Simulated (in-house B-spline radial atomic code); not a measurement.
# Solving the quasi-particle equation for 6d up of Ds⁵⁺

Configuration [Rn] 5f14 6d5, highest spin, start Hartree-Fock; correlation leaves out the 15 deepest shells, empty levels kept to 3000 hartree. Computed with an all-electron radial atomic-structure program (B-spline basis): all electrons, scalar-relativistic (spin-free one-electron X2C), finite nucleus, each spin shell either full or empty, empty states to l = 9 with an (l + 1/2)⁻⁴ tail; G0W0 by contour deformation at full frequency.

At the mean-field level ε = -69.305 eV the matrix elements are Σx = -33.706 eV, v_xc = -33.706 eV and Σc(ε) = -0.514 eV, and the slope of the correlation self-energy is dΣc/dω = -0.0246. The quasi-particle energy solves E = ε + Σx − v_xc + Σc(E).

(1) What does the linearised equation give?

(2) How does that compare with the full solution and with static screening?

Answers

(1) Z = 1/(1 − dΣc/dω) = 1/1.0246 = 0.9760. The first-order shift is Σx − v_xc + Σc(ε) = -33.706 − (-33.706) + (-0.514) = -0.514 eV, so E ≈ ε + Z × shift = -69.305 + 0.9760 × (-0.514) = -69.807 eV.

(2) Solving the equation at full frequency dependence gives E = -69.807 eV, where Σc = -0.502 eV and the weight is 0.976; the linearised value is off by 1 meV. Leaving Z out would give -69.819 eV. Static COHSEX puts -2.071 eV in place of Σc and gives -71.376 eV, 1.57 eV deeper.

Timing: the calculation behind this took 2.6 s on one thread of Arm Neoverse N1. The host was shared with other jobs.
